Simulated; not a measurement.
Mulliken charges of C₅HN₃, SMILES `N#CC=C(C#N)C#N` from r2SCAN/def2-TZVPP (PBE0-D4/def2-TZVP geometry).

```tsv
atom	x (Å)	y (Å)	z (Å)	charge (e)
N1	1.602	-2.245	1.176	-0.005
C2	1.279	-1.234	0.728	-0.172
C3	0.925	0.020	0.182	0.061
C4	-0.331	0.332	-0.193	0.345
C5	-0.622	1.617	-0.738	-0.167
N6	-0.853	2.655	-1.176	-0.003
C7	-1.417	-0.584	-0.071	-0.203
N8	-2.299	-1.316	0.024	0.004
H9	1.715	0.754	0.068	0.141
```

Q: By hand: the dipole of these point charges (1 e Å = 4.8032 D).

A: Σ q r = (0.341, 0.281, -0.036) e Å, of length 0.443 e Å = 2.13 D.

Q: How does the dipole of the full density compare? (An estimate is asked.)

A: the program gave: (0.505, 0.343, -0.026) e Å, 2.93 D; the point charges give 0.73 times that, at 6° from its direction.

Point charges leave out the atoms' own dipoles, such as those of lone pairs, and Mulliken's split depends on the basis, so the two needn't agree.

Wall-clock times of runs on this molecule (9 atoms): PBE0-D4/def2-TZVPP single point, 3.3 s; PBE0-D4/def2-TZVP relaxation, 31 s; PBE0-D4/def2-TZVP vibrational analysis, 3.1 min. They ran on 4 threads of Arm Neoverse V1. The hosts were shared, so the times are rough. The program was a development build.
